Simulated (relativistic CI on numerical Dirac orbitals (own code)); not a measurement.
**Energy levels of Ac21+**

Calculated at this level of theory: Dirac-Coulomb-Breit CI, separate exchange-only KLI orbitals for each configuration, QED by a radiative potential, unscaled Slater integrals (own radial code, finite nucleus).

Configuration list (outside the closed core [Kr] 4d10): 4f¹⁴5s²5p⁶, 4f¹⁴5s²5p⁵5d, 4f¹⁴5s5p⁶5d, 4f¹⁴5s²5p⁵5f, 4f¹⁴5s5p⁶5f, 4f¹⁴5s²5p⁵5g, 4f¹⁴5s²5p⁵6s, 4f¹⁴5s5p⁶5g, 4f¹⁴5s²5p⁵6p, 4f¹³5s²5p⁶5d, 4f¹⁴5s²5p⁵6d, 4f¹⁴5s5p⁶6s, 4f¹⁴5s5p⁶6p, 4f¹⁴5s²5p⁵7s, 4f¹⁴5s²5p⁵6f, 4f¹⁴5s²5p⁵7p, 4f¹⁴5p⁶5d², 4f¹⁴5p⁵5d³, 4f¹⁴5p⁵5d²5f, 4f¹⁴5p⁵5d²5g, 4f¹⁴5p⁵5d²6s, 4f¹⁴5p⁶5f², 4f¹⁴5p⁵5d5f², 4f¹⁴5p⁵5f³, 4f¹⁴5p⁵5f²5g, 4f¹⁴5p⁵5f²6s, 4f¹⁴5p⁶5g², 4f¹⁴5p⁵5d5g², 4f¹⁴5p⁵5f5g², 4f¹⁴5p⁵5g³, 4f¹⁴5p⁵5g²6s. Double excitations out of closed p, d and f shells are left out; levels of such configurations are missing from the list, as are those of other unlisted configurations, and high levels can miss mixing partners. These lack a partner that the ground configuration has and come out too high: 4f¹⁴5s²5p⁵6p, 4f¹³5s²5p⁶5d, 4f¹⁴5s²5p⁵6d, 4f¹⁴5s²5p⁵7s, 4f¹⁴5s²5p⁵6f.

| No. | Configuration | Term | J | E (cm⁻¹) | % | Next component (%) | Lifetime (s) | jj configuration (%) |
| --- | --- | --- | --- | --- | --- | --- | --- | --- |
| 1 | 4f¹⁴5s²5p⁶ | ¹S | 0 | 0 | 100 |  |  | closed (100) |
| 2 | 4f¹⁴5s²5p⁵5d | ³P° | 0 | 699824 | 100 |  |  | 5p3/2^3 5d3/2 (100) |
| 3 | 4f¹⁴5s²5p⁵5d | ³P° | 1 | 719505 | 76 | 24 ³D° | 1.22e-09 | 5p3/2^3 5d3/2 (91) |
| 4 | 4f¹⁴5s²5p⁵5d | ³F° | 3 | 734555 | 58 | 33 ¹F° | 5.35e-02 | 5p3/2^3 5d3/2 (99) |
| 5 | 4f¹⁴5s²5p⁵5d | ³D° | 2 | 740644 | 54 | 19 ³F° | 8.22e-03 | 5p3/2^3 5d3/2 (98) |
| 6 | 4f¹⁴5s²5p⁵5d | ³F° | 4 | 787165 | 100 |  | 5.84e-04 | 5p3/2^3 5d5/2 (100) |
| 7 | 4f¹⁴5s²5p⁵5d | ¹D° | 2 | 799320 | 49 | 42 ³P° | 1.39e-04 | 5p3/2^3 5d5/2 (98) |
| 8 | 4f¹⁴5s²5p⁵5d | ³D° | 3 | 824264 | 68 | 31 ¹F° | 1.57e-04 | 5p3/2^3 5d5/2 (100) |
| 9 | 4f¹⁴5s²5p⁵5d | ³D° | 1 | 900390 | 44 | 40 ¹P° | 2.02e-12 | 5p3/2^3 5d5/2 (84) |
| 10 | 4f¹⁴5s²5p⁵5d | ³F° | 2 | 1134983 | 71 | 23 ¹D° | 7.89e-07 | 5p1/2 5p3/2^4 5d3/2 (100) |
| 11 | 4f¹⁴5s²5p⁵5d | ³P° | 2 | 1209109 | 42 | 39 ³D° | 7.83e-07 | 5p1/2 5p3/2^4 5d5/2 (100) |
| 12 | 4f¹⁴5s²5p⁵5d | ³F° | 3 | 1219074 | 40 | 36 ¹F° | 7.25e-07 | 5p1/2 5p3/2^4 5d5/2 (100) |
| 13 | 4f¹⁴5s²5p⁵5d | ¹P° | 1 | 1231824 | 59 | 33 ³D° | 6.21e-13 | 5p1/2 5p3/2^4 5d3/2 (93) |
| 14 | 4f¹⁴5s5p⁶5d | ³D | 1 | 1619571 | 59 | 41 4f¹⁴5s²5p⁵5f ³D | 1.07e-11 | 5s 5d3/2 (59) |
| 15 | 4f¹⁴5s5p⁶5d | ³D | 2 | 1643307 | 57 | 34 4f¹⁴5s²5p⁵5f ³D | 5.88e-12 | 5s 5d3/2 (51) |
| 16 | 4f¹⁴5s²5p⁵6s | ³P° | 2 | 1657412 | 100 |  | 3.40e-08 | 5p3/2^3 6s (100) |
| 17 | 4f¹⁴5s²5p⁵6s | ¹P° | 1 | 1667004 | 65 | 35 ³P° | 1.74e-12 | 5p3/2^3 6s (100) |
| 18 | 4f¹⁴5s5p⁶5d | ³D | 3 | 1691591 | 46 | 32 4f¹⁴5s²5p⁵5f ³D | 4.89e-12 | 5s 5d5/2 (46) |
| 19 | 4f¹⁴5s²5p⁵5f | ³G | 4 | 1721752 | 58 | 36 ¹G | 1.80e-12 | 5p3/2^3 5f5/2 (99) |
| 20 | 4f¹⁴5s²5p⁵5f | ³G | 5 | 1725153 | 100 |  | 2.02e-12 | 5p3/2^3 5f7/2 (100) |
| 21 | 4f¹⁴5s²5p⁵5f | ¹F | 3 | 1736462 | 41 | 31 ³F | 1.74e-12 | 5p3/2^3 5f5/2 (91) |
| 22 | 4f¹⁴5s5p⁶5d | ¹D | 2 | 1748175 | 42 | 30 4f¹⁴5s²5p⁵5f ³D | 1.15e-12 | 5s 5d3/2 (48) |
| 23 | 4f¹⁴5s²5p⁵5f | ³F | 4 | 1753746 | 67 | 29 ¹G | 1.96e-12 | 5p3/2^3 5f7/2 (99) |
| 24 | 4f¹⁴5s²5p⁵5f | ³D | 1 | 1759516 | 59 | 41 4f¹⁴5s5p⁶5d ³D | 7.62e-13 | 5p3/2^3 5f5/2 (59) |
| 25 | 4f¹⁴5s²5p⁵5f | ¹D | 2 | 1767096 | 44 | 37 ³F | 3.43e-12 | 5p3/2^3 5f7/2 (44) |
| 26 | 4f¹⁴5s5p⁶5d | ³D | 3 | 1787372 | 52 | 17 4f¹⁴5s²5p⁵5f ³D | 1.02e-12 | 5s 5d5/2 (52) |
| 27 | 4f¹⁴5s5p⁶5d | ¹D | 2 | 1802160 | 38 | 27 ³D | 9.69e-13 | 5s 5d5/2 (65) |
| 28 | 4f¹⁴5s²5p⁵6p | ³P | 1 | 1872636 | 47 | 37 ³S | 2.44e-12 | 5p3/2^3 6p1/2 (99) |
| 29 | 4f¹⁴5s²5p⁵6p | ³D | 2 | 1878865 | 51 | 34 ¹D | 2.37e-12 | 5p3/2^3 6p1/2 (100) |
| 30 | 4f¹⁴5s²5p⁵6p | ¹P | 1 | 2032041 | 56 | 33 ³S | 2.64e-12 | 5p3/2^3 6p3/2 (99) |
| 31 | 4f¹⁴5s²5p⁵6p | ³D | 3 | 2033311 | 100 |  | 2.54e-12 | 5p3/2^3 6p3/2 (100) |
| 32 | 4f¹⁴5s²5p⁵6p | ³P | 2 | 2047027 | 67 | 33 ¹D | 2.49e-12 | 5p3/2^3 6p3/2 (100) |
| 33 | 4f¹⁴5s²5p⁵6s | ³P° | 0 | 2070220 | 99 |  | 4.30e-09 | 5p1/2 5p3/2^4 6s (99) |
| 34 | 4f¹⁴5s²5p⁵6p | ¹S | 0 | 2071489 | 60 | 40 ³P | 2.77e-12 | 5p3/2^3 6p3/2 (99) |
| 35 | 4f¹⁴5s²5p⁵6s | ³P° | 1 | 2075606 | 65 | 35 ¹P° | 5.17e-12 | 5p1/2 5p3/2^4 6s (100) |
| 36 | 4f¹⁴5s²5p⁵5f | ³G | 3 | 2131844 | 71 | 19 ¹F | 1.76e-12 | 5p1/2 5p3/2^4 5f5/2 (99) |
| 37 | 4f¹⁴5s²5p⁵5f | ³G | 4 | 2152541 | 39 | 34 ¹G | 2.02e-12 | 5p1/2 5p3/2^4 5f7/2 (100) |
| 38 | 4f¹⁴5s²5p⁵5f | ³D | 3 | 2153952 | 51 | 30 ³F | 1.60e-12 | 5p1/2 5p3/2^4 5f7/2 (98) |
| 39 | 4f¹⁴5s²5p⁵5f | ³F | 2 | 2159883 | 43 | 38 ¹D | 1.72e-12 | 5p1/2 5p3/2^4 5f5/2 (99) |
| 40 | 4f¹³5s²5p⁶5d | ³P° | 2 | 2186975 | 70 | 24 ³D° | 8.31e-08 | 4f7/2^7 5d3/2 (98) |
| 41 | 4f¹³5s²5p⁶5d | ³H° | 5 | 2197581 | 52 | 40 ¹H° | 2.23e-08 | 4f7/2^7 5d3/2 (99) |
| 42 | 4f¹³5s²5p⁶5d | ³F° | 3 | 2207557 | 42 | 42 ³D° | 2.73e-08 | 4f7/2^7 5d3/2 (100) |
| 43 | 4f¹³5s²5p⁶5d | ³G° | 4 | 2212788 | 44 | 27 ³F° | 3.54e-08 | 4f7/2^7 5d3/2 (99) |
| 44 | 4f¹³5s²5p⁶5d | ³P° | 1 | 2260267 | 65 | 34 ³D° | 9.53e-10 | 4f5/2^5 4f7/2^8 5d3/2 (50) |
| 45 | 4f¹³5s²5p⁶5d | ³H° | 6 | 2264719 | 100 |  | 4.83e-09 | 4f7/2^7 5d5/2 (100) |

Energies count from the lowest computed level; ° marks odd parity; lifetimes are radiative, by E1, M1, E2, M2, E3 decay to levels of this space only; some are left blank where a channel outside the calculation adds to the decay or the decay crosses a small, uncertain gap. Filled j subshells are mostly left out of the jj labels.

The mean weight of the leading LS term, summed over parents, in these 45 levels is 62 %, and that of the leading jj configuration (from the same eigenvectors) 89 %, so jj coupling describes them better and the LS labels are nominal.

At this charge energies of transitions that change n are usually good to better than 1 %, and those within a shell (Δn = 0) to a few per cent.

LS names give the leading component of a level, which can be under half, so a name can repeat, a term be missing and a line seem to break the LS rules.

Run time: the calculation behind this needed 6 s (wall time) on one thread of AMD EPYC 7R13 (Zen 3). The host was shared, so the time is rough.
